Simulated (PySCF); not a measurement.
A side-by-side comparison of computed properties.

First species: C₄H₁₃FSSi₂.
SMILES: `CS[Si@@H](F)C[C@H](C)[SiH3]`

Second species: 2,2-dimethylvaleroyl chloride, C7H13ClO.
SMILES: `CCCC(C)(C)C(=O)Cl`

Levels: PBE0/pcSseg-1 for dipole moment, HOMO energy, LUMO energy and HOMO–LUMO gap; GFN2-xTB for rotational constant A and rotational constant C. Geometries: GFN2-xTB. Each species is one conformer at its optimised geometry, gas phase, non-relativistic unless stated. Electronic properties by PySCF.

Dipoles, sizes and rotational constants follow the conformer. The torsions of the flexible species, by atom-mapped SMILES:
- `[CH3:1][S:2][Si@@H:3]([F:4])[CH2:5][C@H:6]([CH3:7])[SiH3:8]`: C1–S2–Si3–F4 46°, S2–Si3–C5–C6 -168°, Si3–C5–C6–C7 -67°
- `[CH3:1][CH2:2][CH2:3][C:4]([CH3:5])([CH3:6])[C:7](=[O:8])[Cl:9]`: C1–C2–C3–C4 176°, C2–C3–C4–C5 63°, C3–C4–C7–O8 123°

| property | column X | column Y |
| --- | --- | --- |
| dipole moment | 3.06 D | 1.09 D |
| HOMO energy | -8.29 eV | -7.02 eV |
| LUMO energy | -0.89 eV | 0.17 eV |
| HOMO–LUMO gap | 7.40 eV | 7.19 eV |
| rotational constant A | 1.525 GHz | 2.652 GHz |
| rotational constant C | 0.863 GHz | 0.447 GHz |

(1) Which column belongs to which species?

(2) How does each property change from the first species to the second?

Results:

(1) Column X is the second species and column Y the first. The first has 21 atoms and 90 electrons, the second 22 and 80.

(2) dipole moment +1.97 D; HOMO energy -1.27 eV; LUMO energy -1.06 eV; HOMO–LUMO gap +0.21 eV; rotational constant A -1.127 GHz; rotational constant C +0.416 GHz.

On the first: The dipole matches unit charges of opposite sign 0.23 Å apart (1 e·Å = 4.8032 D).

On the second: The dipole matches unit charges of opposite sign 0.64 Å apart (1 e·Å = 4.8032 D).

Cost: of two timed runs behind this (PBE0/pcSseg-1 NMR shielding; inputs of 21 to 22 atoms), the shorter needed 2 min of wall time and the longer 2.2 min, on one thread of Intel Xeon at 2.5 GHz (where recorded). Some hosts were shared, so the times are rough.
